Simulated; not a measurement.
The cluster B3C2, relaxed as a quartet with UKS PBE0-D4/def2-SVP, starting from the PBE0-D4/def2-SVP geometry of the neutral doublet. Force threshold 0.02 eV/Å.

At PBE0-D4/def2-SVP a doublet of charge 0 lies 0.27 eV below the quartet, each at its own geometry. The structure comes from a short search, and lower isomers may exist.

Start:

Cartesian coordinates in Å:
```
B -1.005 -1.110 -0.637
B 0.551 0.344 0.886
B -0.065 0.244 -0.677
C -0.347 -0.781 0.580
C 0.866 1.303 -0.153
```

```tsv
step	energy (eV)	largest force component (eV/Å)	SCF passes
1	-4085.5020	2.636	37
2	-4085.5817	0.885	44
3	-4085.6008	0.211	44
4 (rejected)	-4085.5992	0.345	44
5	-4085.6031	0.055	45
6	-4085.6033	0.008	37
```

Force components are those of the run's own axes.

End:

```xyz
5

B    -1.0252   -1.1356   -0.6444
B     0.5586    0.3343    0.9254
B    -0.0706    0.2444   -0.6959
C    -0.3252   -0.7410    0.5655
C     0.8623    1.2979   -0.1507
```

By distances, no bond broke or formed. The bond that changes most is B2–B3, from 1.68 to 1.74 Å (atoms count from 1).

No frequencies were taken in this run, so the end may be a saddle point.

Hardware: 4 threads of Arm Neoverse V2 on a shared host. Wall time 5.5 s.
